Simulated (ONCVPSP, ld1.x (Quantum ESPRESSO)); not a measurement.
## Pseudopotentials across the periodic table

Generated with ld1.x 7.5 (TM, RRKJ, ultrasoft, PAW), atompaw 4.2 or ONCVPSP 4.0.1. The cutoff is in Ry: for ld1.x and atompaw files where the sum of valence levels is converged to 10 mRy in a Bessel basis, for ONCV files where the hardest occupied wave has 1 mHa per electron of residual kinetic energy. The error is the largest all-electron minus pseudo excitation energy over each file’s own four to seven test configurations (ionisations up to +4, promotions, holes and added fractions of an electron), all of which were solved. The labels leave out finer settings (local radius, basis sizes, second energies), which also bear on the numbers. Spin-polarised tests are not counted. The rows are a selection from randomly drawn settings: files with unsolved tests, undetermined cutoffs or missed reference levels are left out.

A true bound ghost makes a file unfit for plane-wave use even where its test errors are small: the radial tests pick states by their node count and pass the ghost by.

| element | potential | cutoff (Ry) | largest error (meV) | bound ghosts |
| --- | --- | --- | --- | --- |
| Sn | ONCV, LDA (Perdew-Zunger), scalar-relativistic, rc 2.00/2.75/1.05 (spd), local smoothed, core correction yes, reference 4d10 5s1 5p3, qcut 3.3/3/8.2, projectors 3/2/1 | 174 | -185 | s, p |
| Te | TM, PBE, scalar-relativistic, rc 1.90/1.80/2.00 (spd), local smoothed, core correction no, reference 5s2 5p4 | 30 | +51 | s |
| Ba | ONCV, LDA (Perdew-Zunger), scalar-relativistic, rc 2.45/2.65/2.45 (spd), local d, core correction yes, reference 5s2 5p6, qcut 5/5.7/3.8, projectors 2/2/0 | 18 | -11 | none |
| Hg | ONCV, PBEsol, fully relativistic, rc 1.50/1.10/1.35 (spd), local smoothed, core correction yes, reference 5s2 5p6 5d10 6s1, qcut 7.6/7.6/7.1, projectors 2/2/2 | 285 | -4.4 | s |
| Fr | ONCV, PBE, scalar-relativistic, rc 3.25/2.60/2.60 (spd), local d, core correction yes, reference 6s2 6p6 7s1, qcut 3.6/5.8/3.1, projectors 2/2/0 | 19 | -13 | none |
| Ra | ONCV, LDA (Perdew-Wang 92), scalar-relativistic, rc 2.65/3.60/3.00 (spd), local smoothed, core correction yes, reference 6s2 6p6 7s1 7p1, qcut 3.8/3.6/3.2, projectors 2/2/2 | 12 | -13 | none |
| No | ONCV, LDA (Perdew-Wang 92), fully relativistic, rc 1.85/2.20/3.05 (spd), local smoothed, core correction yes, reference 6s2 6p6 6d1 7s1, qcut 5.7/7.2/5.7, projectors 3/2/2 | 29 | -96 | none |

(1) Fill in the row for He: ultrasoft, PW91, scalar-relativistic, rc 0.65/0.70 (sp), local smoothed, core correction no, reference 1s2.

(2) Fill in the row for O: TM, PBEsol, scalar-relativistic, rc 1.00/1.30/1.10 (spd), local smoothed, core correction yes, reference 2s1 2p5.

Answers

(1) cutoff 80 Ry, largest error +5.2 meV, bound ghosts: none.

(2) cutoff 80 Ry, largest error +1778 meV, bound ghosts: none.

Timing: 9 timed runs behind this needed 0.78 to 6.8 s of wall time each (median 4.3 s), on one thread (processor not recorded).
